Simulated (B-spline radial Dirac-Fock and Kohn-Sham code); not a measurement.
**Core and valence levels of Cm²⁶⁺**

System: the Cm²⁶⁺ ion in the configuration [Xe] 4f14 5d2; nuclear rms radius 5.8153 fm (A = 247).

Input file task.json (cfg lists n, l and occupation; rrms is the nuclear radius in fm):

```json
{"items": [{
  "Z": 96,
  "q": 26,
  "cfg": [[1, 0, 2], [2, 0, 2], [2, 1, 6], [3, 0, 2], [3, 1, 6], [3, 2, 10], [4, 0, 2], [4, 1, 6], [4, 2, 10], [4, 3, 14], [5, 0, 2], [5, 1, 6], [5, 2, 2]],
  "A": 247,
  "rrms": 5.8153,
  "do": ["binding"]
}]}
```

Command: `python xray_run.py task.json out`

Method: Dirac-Fock energy differences between relaxed states, corrected for Breit and QED terms. Computed with a radial B-spline solver. No correlation. Energies are counted from the vacuum level.

All terms are in eV, carry their sign (relaxation lowers the binding energy) and add up to the binding energy; ⟨r⟩ is the mean radius of the orbital in the initial state.

```
subshell  −ε (Koopmans)  relaxation    Breit  self-energy  vacuum polarisation  binding energy  ⟨r⟩ (bohr)
      1s       129886.4      -95.12  -557.96      -406.77               108.31        128934.9       0.013
      2s        25409.0      -51.80   -71.02       -68.52                17.72         25235.4       0.053
   2p1/2        24536.8      -57.88  -117.33        -7.49                 2.43         24356.5       0.043
   2p3/2        19791.7      -51.00   -60.55        -6.37                -0.51         19673.3       0.053
      3s         7088.9      -24.74   -14.53       -16.14                 4.18          7037.7       0.138
   3p1/2         6692.3      -26.38   -24.27        -2.19                 0.64          6640.1       0.129
   3p3/2         5574.1      -22.76   -11.78        -1.72                -0.16          5537.7       0.148
   3d3/2         4956.5      -26.44   -10.66         0.98                -0.18          4920.1       0.128
   3d5/2         4736.7      -25.27    -7.14         0.44                -0.17          4704.6       0.133
      4s         2377.3       -7.15    -3.66        -4.40                 1.15          2363.2       0.297
   4p1/2         2194.4       -7.36    -6.09        -0.52                 0.17          2180.6       0.295
   4p3/2         1890.0       -5.79    -2.65        -0.40                -0.06          1881.1       0.330
   4d3/2         1599.5       -6.21    -2.09         0.30                -0.06          1591.4       0.325
   4d5/2         1543.6       -5.76    -1.22         0.16                -0.05          1536.7       0.335
   4f5/2         1163.6       -6.67    -0.37         0.28                -0.04          1156.8       0.318
   4f7/2         1148.6       -6.42     0.03         0.22                -0.04          1142.3       0.323
      5s         1010.4       -0.95    -1.09        -1.28                 0.34          1007.4       0.589
   5p1/2          927.7       -0.97    -1.71        -0.14                 0.05           925.0       0.602
   5p3/2          839.7       -0.72    -0.74        -0.10                -0.02           838.1       0.659
      5d          714.1       -0.59    -0.39         0.07                -0.02           713.2       0.708
```

For the deepest level, K (1s), the Breit terms make up -0.433 % of the binding energy, QED -0.231 % and orbital relaxation -0.074 %.

Spin-orbit splittings: 2p 4683.2 eV, 3p 1102.4 eV, 3d 215.6 eV, 4p 299.4 eV, 4d 54.69 eV, 4f 14.47 eV, 5p 86.85 eV.

Going to the tabulated ground configuration of the next ion removes an electron from O4,5 (5d), computed at 713.2 eV. NIST lists 723 ± 4 eV as the ionisation energy of this species (theoretical), +9.80 eV from the computed value. Where a p, d or f shell is open in either ion the computed value averages over both j values and all terms, while the table refers to the lowest levels; that difference holds spin-orbit splitting (largest in heavy or highly charged ions), term energies where several electrons share open shells, and correlation, and it can reach 10 % or more.
